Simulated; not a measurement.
Reactions of C₄H₁₂ClNSi (`CC(C)N(C)[SiH2]Cl`).

Gas-phase electronic energies from the program, PBE0-D4/def2-TZVP geometries. CCSD(T)/CBS is the MP2 limit (def2-TZVPP, def2-QZVPP) plus CCSD(T) − MP2 in def2-TZVPP, frozen cores. This one scheme is used for every species, atoms too. No spin–orbit coupling; open shells (•) take unrestricted orbitals. Spin–orbit coupling would lower the free atoms: a little for C, Cl, Si. For Br, Ga outer-core shells are correlated without core-valence functions, so the limit isn't a true one: a few kJ/mol of doubt a bond, and 10 to 20 or more in all where bonds break to atoms. Scalar relativity is left out up to krypton. Each species was taken in one conformer, which may not be the lowest.

Q: Order these by ΔE at CCSD(T)/CBS, lowest first. (Estimate.)
A. `CC(C)N(C)[SiH2]Cl` + `N=C=O` → `O=C=N[SiH2]Cl` + `CNC(C)C`
B. `CC(C)N(C)[SiH2]Cl` + `C=CS` → `C=C(S)[SiH2]Cl` + `CNC(C)C`
C. `CC(C)N(C)[SiH2]Cl` → 4 C• + Cl• + 12 H• + N• + Si•
D. `CC(C)N(C)[SiH2]Cl` → `CNC(C)C` + `[SiH]Cl`
E. `CC(C)N(C)[SiH2]Cl` + `[OH][Ga]([Br])[O][SiH3]` → `CC(C)[O][Ga]([Br])[O][SiH3]` + `CN[SiH2]Cl`
F. `CC(C)N(C)[SiH2]Cl` + `BN` → `BNC(C)C` + `CN[SiH2]Cl`
G. `CC(C)N(C)[SiH2]Cl` + `C[SiH2]N` → `C[SiH2]N[SiH2]Cl` + `CNC(C)C`
H. `CC(C)N(C)[SiH2]Cl` → `C[CH]C`• + `C[N][SiH2]Cl`•

A: A (-26.5 kJ/mol), G (-9.7 kJ/mol), F (-1.2 kJ/mol), E (+13.4 kJ/mol), B (+60.3 kJ/mol), D (+263.6 kJ/mol), H (+401.0 kJ/mol), C (+7132.4 kJ/mol).

Largest T1 diagnostic: 0.018, for `N=C=O`.

Wall times of runs on species here (3 to 19 atoms): PBE0-D4/def2-TZVPP single point (16 runs), 0.65 to 9 s each on 2 to 4 threads, plus one NVIDIA H100 GPU for 2 of the runs; PBE0-D4/def2-TZVP vibrational analysis (13 runs), 9 s to 4.1 min each on 2 to 4 threads, plus one NVIDIA H100 GPU for one of the runs. They ran on various AMD EPYC, Arm Neoverse and Intel Xeon processors (where recorded). Some hosts and some GPUs were shared, so the times are rough. The program was a development build.
